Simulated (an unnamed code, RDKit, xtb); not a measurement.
System: bromosilane, sum formula SiH3Br, net charge 0, singlet state. SMILES: [SiH3]Br

Atoms: Si1, Br2, H3, H4, H5. Bonds: Si1-Br2, Si1-H3, Si1-H4, Si1-H5.

Optimised bond lengths (Å) and angles (degrees) at several levels: GFN-FF with xtb; MMFF94 with RDKit; HF/def2-TZVP with the unnamed code; r2SCAN/def2-TZVP with the unnamed code; wB97X-V/def2-TZVP with the unnamed code.

```json
[
 {"coordinate": "Si1-Br2", "GFN-FF": "2.234", "MMFF94": "2.213", "HF/def2-TZVP": "2.232", "r2SCAN/def2-TZVP": "2.222", "wB97X-V/def2-TZVP": "2.219"},
 {"coordinate": "Si1-H3", "GFN-FF": "1.458", "MMFF94": "1.485", "HF/def2-TZVP": "1.468", "r2SCAN/def2-TZVP": "1.479", "wB97X-V/def2-TZVP": "1.478"},
 {"coordinate": "Br2-Si1-H3", "GFN-FF": "117.0", "MMFF94": "109.3", "HF/def2-TZVP": "108.2", "r2SCAN/def2-TZVP": "108.5", "wB97X-V/def2-TZVP": "108.3"},
 {"coordinate": "H3-Si1-H4", "GFN-FF": "101.0", "MMFF94": "109.6", "HF/def2-TZVP": "110.7", "r2SCAN/def2-TZVP": "110.4", "wB97X-V/def2-TZVP": "110.6"}
]
```
